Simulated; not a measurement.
Someone proposes this structure and relaxes it. [C3H9Ge]+, multiplicity 3.

```xyz
13

C     -0.4323     1.4656    -0.1668
C     -0.1877     0.0866    -0.0003
C     -1.2592    -0.8511     0.0790
Ge     1.7165    -0.6195     0.0449
H     -1.3987     1.7105    -0.5989
H     -0.3561     1.9141     0.8434
H      0.3857     1.9805    -0.7708
H     -2.2826    -0.4337    -0.0233
H     -1.0986    -1.7027    -0.5408
H     -1.2433    -1.3724     1.0878
H      1.6535    -1.9332     0.6925
H      2.0131    -0.6836    -1.3979
H      2.4899     0.4389     0.7513
```
Charge +1, spin multiplicity 3.

Describe the outcome of relaxing it with PBE0/def2-TZVP, unrestricted.

After 42 energy evaluations the energy has fallen by 94.4 kJ/mol and the intended bonds are there. The end point (Cs): minimum.

Final geometry:
Bond lengths (Å): C1–C2 1.458, C1–H5 1.104, C1–H6 1.098, C1–H7 1.093, C2–C3 1.458, C2–Ge4 2.226, C3–H8 1.104, C3–H9 1.093, C3–H10 1.098, Ge4–H11 1.524, Ge4–H12 1.524, Ge4–H13 1.526; angles (°): C2–C1–H5 105.8, C2–C1–H6 113.7, C2–C1–H7 113.5, H5–C1–H6 107.9, H5–C1–H7 106.2, H6–C1–H7 109.3, C1–C2–C3 136.8, C1–C2–Ge4 106.6, C3–C2–Ge4 106.7, C2–C3–H8 105.8, C2–C3–H9 113.5, C2–C3–H10 113.7, H8–C3–H9 106.2, H8–C3–H10 107.8, H9–C3–H10 109.3, C2–Ge4–H11 99.2, C2–Ge4–H12 99.0, C2–Ge4–H13 100.5, H11–Ge4–H12 117.4, H11–Ge4–H13 117.2, H12–Ge4–H13 117.2.

At this level the state lies 210.8 kJ/mol above the end found at multiplicity 1. At the end point <S²> = 2.01. Bonds are judged by distance (1.2 times the sum of covalent radii, 1.32 for bridging hydrogen, 1.5 where pieces are held stiffly; atoms across a flat four-ring of two O, N, S or halogen bridges, and doubly bridged s-block atoms, are not joined).
